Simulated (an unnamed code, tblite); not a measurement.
MCp2(CN)2 with several metals: gap (eV) at several levels, gas phase, relaxed structures; the unnamed code, xTB through tblite. Core potentials for Hf, Zr in the def2 sets, no spin–orbit coupling. Names give formal oxidation states. The structures are stationary points that may keep the symmetry of their start.

| species | state | geometry | GFN2-xTB | PBE-D4/def2-SVP | r2SCAN-D4/def2-TZVP | PBE0-D4/def2-SVP | PBE0-D4/def2-TZVP |
| --- | --- | --- | --- | --- | --- | --- | --- |
| HfCp2(CN)2 (C12H10HfN2) | singlet | PBE-D4/def2-SVP | 2.15 | 3.21 | 3.47 | 5.05 | 5.00 |
| ZrCp2(CN)2 (C12H10N2Zr) | singlet | PBE-D4/def2-SVP | 1.83 | 3.10 | 3.32 | 4.94 | 4.87 |
| TiCp2(CN)2 (C12H10N2Ti) | singlet | PBE-D4/def2-SVP | 1.38 | 2.32 | 2.56 | 4.33 | 4.29 |

**Question.** Estimate the column for PBE-D4/def2-TZVP.

**Answer.** HfCp2(CN)2 (C12H10HfN2) 3.17; ZrCp2(CN)2 (C12H10N2Zr) 3.04; TiCp2(CN)2 (C12H10N2Ti) 2.29.

Over the 3 species that have every level, the mean is 1.79 at GFN2-xTB, 2.88 at PBE-D4/def2-SVP, 2.83 at PBE-D4/def2-TZVP, 3.12 at r2SCAN-D4/def2-TZVP, 4.77 at PBE0-D4/def2-SVP, 4.72 at PBE0-D4/def2-TZVP. Orbital gaps grow with the share of exact exchange and aren't one observable across functionals.

The unnamed code was a development build.
